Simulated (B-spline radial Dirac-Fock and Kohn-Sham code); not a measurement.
# Th³⁺: scattering cross sections and density moments

System: the Th³⁺ ion, configuration [Rn] 5f1.

These are calculated numbers from a B-spline atomic structure program; the model is Dirac-Fock densities.

| Property | Result |
| --- | --- |
| Sum of ⟨r⟩ | 46.15 bohr |
| Sum of ⟨r²⟩ | 52.50 bohr² |
| Sum of ⟨1/r⟩ | 755.33 per bohr |
| Langevin diamagnetic susceptibility | -41.6 × 10⁻⁶ cm³/mol |
| Lamb shielding (α²/3)Σ⟨1/r⟩ | 13410 ppm |

Coherent scattering is the Thomson cross section weighted by f₀², without anomalous dispersion; incoherent scattering is Klein-Nishina weighted by S. The Lamb formula is the non-relativistic shielding expression. Electron correlation is left out.

```
hν (keV)  coherent (b)  incoherent (b)  incoherent per electron (b)
       1          4896          0.8026                      0.00922
       2          4545           2.589                       0.0298
      10          2071           15.27                        0.175
 17.4793          1183           22.23                        0.256
      30         592.7           28.66                        0.329
      50         286.6           33.50                        0.385
     500         5.180           24.43                        0.281
    1000         1.366           18.16                        0.209
```

Incoherent scattering overtakes coherent scattering between 50 and 500 keV.
